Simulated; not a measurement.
Values are calculated unless marked as measured or tabulated.
The argon ion Ar3+, 15 electrons, occupied as [He] 2s2 2p5.5 3s2 3p3 3d0.5 (fractional occupations, a model configuration).

Code: a radial shooting solver on a logarithmic mesh with Libxc functionals. Model: scalar-relativistic Kohn-Sham, BLYP, spin-polarised, spherical densities, finite nucleus; open shells are filled with parallel spins first; Fermi nuclear charge, rms radius 3.4274 fm.

Energy parts (eV):
total: -14195.701
kinetic: 14274.396
electron-nucleus: -33070.605
Hartree: 5394.769
exchange-correlation: -794.261

Orbitals (lengths in bohr, moments of r in powers of bohr; <r^-3> diverges for s and p1/2; r(90%) holds 90 % of the orbital's charge):
orbital  occ.  eigenvalue (eV)  r(90%)      <r^4>  <r^-3>
1s up       1        -3195.597   0.153  0.0002518       -
1s down     1        -3193.599   0.153  0.0002513       -
2s up       1        -359.7110   0.638    0.07027       -
2s down     1        -356.8152   0.638    0.07023       -
2p up       3        -294.6287   0.611    0.06012   131.5
2p down   2.5        -291.1467   0.612    0.06030   130.8
3s up       1         -69.9373    1.86      5.059       -
3s down     1         -65.0360    1.90      5.489       -
3p up       3         -53.9828    2.03      7.139   15.62
3p down     0         -49.3463    2.10      8.190   15.11
3d up     0.5         -30.7722    2.49      16.02   1.183
3d down     0         -27.0810    2.72      22.42   1.074
4s up       0         -22.6951    4.34      152.9       -
4p up       0         -18.4573    4.88      242.6   3.161

The highest occupied level is 3d up at -30.772 eV. The configuration is held as typed, so some empty levels lie below it. Summed over all electrons, <r^2> = 12.72 bohr^2, which gives a Langevin (diamagnetic) susceptibility term of -10.1 x 10^-6 cm^3/mol. The electron density at the nucleus is 4374 e/bohr^3 (large components only). Spin moment in Bohr magnetons: 4. The spin density at the nucleus is -0.280 e/bohr^3 (1s -1.587, 2s 0.930, 3s 0.377). The density falls to 0.001 e/bohr^3 at r = 3.01 bohr.

The calculation behind this needed 0.17 s (wall time) on one thread (processor not recorded).
